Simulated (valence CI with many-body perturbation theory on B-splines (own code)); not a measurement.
# Ac¹⁷⁺: E2, M1 decay

Calculated by relativistic CI+MBPT: four valence electrons over a frozen Dirac-Fock core [Xe] 4f14, a basis of 9 s, 9 p, 10 d, 8 f, 5 g, 3 h, 1 i functions for each j, with the one-electron correlation potential Σ1 (screened to all orders), the two-electron term Σ2, the three-electron term Σ3, Breit, model QED; selected single and double excitations, second order for the rest (own B-spline code, finite nucleus).

No measured spectrum was set against this ion. As an estimate, terms of the open shell hold to 2 to 4 % of their energy, and close levels can change places. The list stops below the first excitations out of the core. Only levels of the ground parity were solved; by the run's estimate the other parity begins above the list, which can be wrong where configurations are misplaced.

Lines 51 to 100 of 119 in falling wavelength, among levels below 553530 cm⁻¹, chosen from the decays that carry over 1 % of a level's rate. Wavelengths and rates use the calculated energies, so an error of 3000 cm⁻¹ moves a line at 1561 Å by 4.7 % and its rate by three times that or more. Electric multipoles are in the length gauge, E1 and E2 with the static RPA response of the core. Weak lines are less certain than strong ones. Lines between different terms over intervals too small for the method are left out, as are lines whose strength nearly cancels. The highest levels of a list are the least certain.

Levels are named by their leading jj configuration (3d3/2^4 stands for four electrons in 3d with j = 3/2), which in mixed levels can hold well under half, so a name can repeat and another be missing. Letters in brackets count levels of one name in rising energy.

| λ vac (Å) | Upper | Lower | Type | A (s⁻¹) | Branch % |
| --- | --- | --- | --- | --- | --- |
| 1561 | (5d3/2^2 5d5/2^2) J=3 [b] | (5d3/2^3 5d5/2) J=3 | M1 | 3.89e+02 | 14.6 |
| 1560 | (5d3/2 5d5/2^3) J=3 [c] | (5d3/2^2 5d5/2^2) J=4 [c] | M1 | 1.98e+03 | 38.7 |
| 1559 | (5d3/2 5d5/2^3) J=3 [a] | (5d3/2^2 5d5/2^2) J=3 [a] | M1 | 3.66e+03 | 37.1 |
| 1552 | (5d3/2^2 5d5/2^2) J=4 [b] | (5d3/2^3 5d5/2) J=3 | M1 | 6.96e+02 | 84.9 |
| 1546 | (5d3/2 5d5/2^3) J=4 [a] | (5d3/2^2 5d5/2^2) J=3 [a] | M1 | 2.07e+03 | 26.2 |
| 1532 | (5d3/2 5d5/2^3) J=5 | (5d3/2^2 5d5/2^2) J=5 | M1 | 1.35e+03 | 28.9 |
| 1521 | (5d3/2 5d5/2^3) J=2 [a] | (5d3/2^2 5d5/2^2) J=3 [b] | M1 | 2.40e+03 | 27.4 |
| 1519 | (5d3/2^2 5d5/2^2) J=2 [b] | (5d3/2^3 5d5/2) J=3 | M1 | 1.31e+01 | 1.2 |
| 1494 | (5d3/2^2 5d5/2^2) J=2 [a] | (5d3/2^3 5d5/2) J=1 | M1 | 5.02e+03 | 81.1 |
| 1493 | (5d3/2 5d5/2^3) J=4 [a] | (5d3/2^2 5d5/2^2) J=4 [a] | M1 | 5.36e+03 | 68.0 |
| 1490 | (5d3/2 5d5/2^3) J=0 | (5d3/2^2 5d5/2^2) J=1 | M1 | 3.39e+03 | 66.6 |
| 1489 | (5d3/2 5d5/2^3) J=3 [b] | (5d3/2^2 5d5/2^2) J=2 [b] | M1 | 1.10e+03 | 17.6 |
| 1489 | (5d3/2^2 5d5/2^2) J=2 [d] | (5d3/2^2 5d5/2^2) J=2 [a] | M1 | 2.13e+01 | 2.8 |
| 1485 | (5d3/2^3 5d5/2) J=2 | (5d3/2^4) J=0 | E2 | 4.99e+00 | 2.6 |
| 1485 | (5d3/2 5d5/2^3) J=3 [a] | (5d3/2^2 5d5/2^2) J=2 [a] | M1 | 5.26e+03 | 53.4 |
| 1482 | (5d3/2 5d5/2^3) J=4 [b] | (5d3/2^2 5d5/2^2) J=4 [c] | M1 | 1.94e+03 | 26.2 |
| 1479 | (5d3/2 5d5/2^3) J=6 | (5d3/2^2 5d5/2^2) J=5 | M1 | 2.32e+03 | 55.4 |
| 1464 | (5d3/2 5d5/2^3) J=1 [b] | (5d3/2^2 5d5/2^2) J=2 [c] | M1 | 2.07e+03 | 25.7 |
| 1460 | (5d3/2 5d5/2^3) J=3 [c] | (5d3/2^2 5d5/2^2) J=2 [c] | M1 | 1.48e+03 | 28.8 |
| 1459 | (5d3/2 5d5/2^3) J=3 [b] | (5d3/2^2 5d5/2^2) J=4 [b] | M1 | 7.92e+02 | 12.7 |
| 1451 | (5d3/2 5d5/2^3) J=3 [b] | (5d3/2^2 5d5/2^2) J=3 [b] | M1 | 2.30e+03 | 36.7 |
| 1438 | (5d3/2^2 5d5/2^2) J=3 [b] | (5d3/2^3 5d5/2) J=4 | M1 | 2.11e+03 | 79.4 |
| 1431 | (5d3/2^2 5d5/2^2) J=4 [b] | (5d3/2^3 5d5/2) J=4 | M1 | 3.55e+01 | 4.3 |
| 1418 | (5d3/2^2 5d5/2^2) J=3 [b] | (5d3/2^3 5d5/2) J=2 | M1 | 1.12e+02 | 4.2 |
| 1383 | (5d3/2^2 5d5/2^2) J=2 [b] | (5d3/2^3 5d5/2) J=2 | M1 | 7.06e+02 | 63.2 |
| 1359 | (5d3/2 5d5/2^3) J=2 [a] | (5d3/2^2 5d5/2^2) J=1 | M1 | 1.32e+03 | 15.1 |
| 1333 | (5d3/2 5d5/2^3) J=1 [a] | (5d3/2^2 5d5/2^2) J=2 [a] | M1 | 4.78e+03 | 36.9 |
| 1323 | (5d3/2 5d5/2^3) J=5 | (5d3/2^2 5d5/2^2) J=4 [a] | M1 | 7.27e+02 | 15.6 |
| 1310 | (5d3/2 5d5/2^3) J=2 [b] | (5d3/2^2 5d5/2^2) J=2 [c] | M1 | 2.15e+03 | 34.6 |
| 1269 | (5d3/2 5d5/2^3) J=1 [a] | (5d3/2^2 5d5/2^2) J=0 [a] | M1 | 4.82e+03 | 37.2 |
| 1171 | (5d3/2^2 5d5/2^2) J=2 [c] | (5d3/2^3 5d5/2) J=3 | M1 | 4.83e+03 | 74.9 |
| 1164 | (5d3/2 5d5/2^3) J=2 [a] | (5d3/2^2 5d5/2^2) J=3 [a] | M1 | 2.50e+03 | 28.5 |
| 1138 | (5d3/2 5d5/2^3) J=1 [b] | (5d3/2^2 5d5/2^2) J=2 [b] | M1 | 1.95e+02 | 2.4 |
| 1123 | (5d3/2 5d5/2^3) J=3 [b] | (5d3/2^2 5d5/2^2) J=3 [a] | M1 | 7.44e+02 | 11.9 |
| 1118 | (5d3/2 5d5/2^3) J=3 [c] | (5d3/2^2 5d5/2^2) J=4 [b] | M1 | 2.21e+02 | 4.3 |
| 1114 | (5d3/2^2 5d5/2^2) J=4 [c] | (5d3/2^3 5d5/2) J=3 | M1 | 1.48e+03 | 55.7 |
| 1094 | (5d3/2 5d5/2^3) J=3 [b] | (5d3/2^2 5d5/2^2) J=4 [a] | M1 | 8.97e+02 | 14.3 |
| 1089 | (5d3/2^2 5d5/2^2) J=2 [c] | (5d3/2^3 5d5/2) J=2 | M1 | 1.35e+03 | 21.0 |
| 1086 | (5d3/2^2 5d5/2^2) J=2 [b] | (5d3/2^3 5d5/2) J=1 | M1 | 2.72e+02 | 24.4 |
| 1084 | (5d3/2 5d5/2^3) J=3 [b] | (5d3/2^2 5d5/2^2) J=2 [a] | M1 | 1.49e+02 | 2.4 |
| 1073 | (5d3/2 5d5/2^3) J=4 [b] | (5d3/2^2 5d5/2^2) J=3 [b] | M1 | 1.78e+03 | 24.0 |
| 1061 | (5d3/2^2 5d5/2^2) J=0 [b] | (5d3/2^2 5d5/2^2) J=1 | M1 | 2.77e+03 | 69.3 |
| 1043 | (5d3/2 5d5/2^3) J=2 [b] | (5d3/2^2 5d5/2^2) J=2 [b] | M1 | 2.04e+02 | 3.3 |
| 1026 | (5d3/2 5d5/2^3) J=1 [b] | (5d3/2^2 5d5/2^2) J=1 | M1 | 1.05e+03 | 13.1 |
| 1024 | (5d3/2 5d5/2^3) J=2 [b] | (5d3/2^2 5d5/2^2) J=3 [b] | M1 | 6.39e+02 | 10.3 |
| 949.0 | (5d3/2 5d5/2^3) J=4 [b] | (5d3/2^2 5d5/2^2) J=5 | M1 | 2.58e+03 | 34.9 |
| 947.9 | (5d3/2 5d5/2^3) J=2 [b] | (5d3/2^2 5d5/2^2) J=1 | M1 | 1.14e+03 | 18.4 |
| 926.8 | (5d3/2^2 5d5/2^2) J=2 [d] | (5d3/2^3 5d5/2) J=3 | M1 | 3.64e+01 | 4.7 |
| 926.8 | (5d3/2^2 5d5/2^2) J=2 [d] | (5d3/2^3 5d5/2) J=3 | E2 | 3.59e+01 | 4.7 |
| 909.7 | (5d3/2 5d5/2^3) J=3 [c] | (5d3/2^2 5d5/2^2) J=3 [a] | M1 | 5.48e+02 | 10.7 |

Timing: the calculation behind this took 4.2 min of wall time on one thread of Intel Xeon Platinum 8259CL (Skylake/Cascade Lake). The host was shared with other jobs.
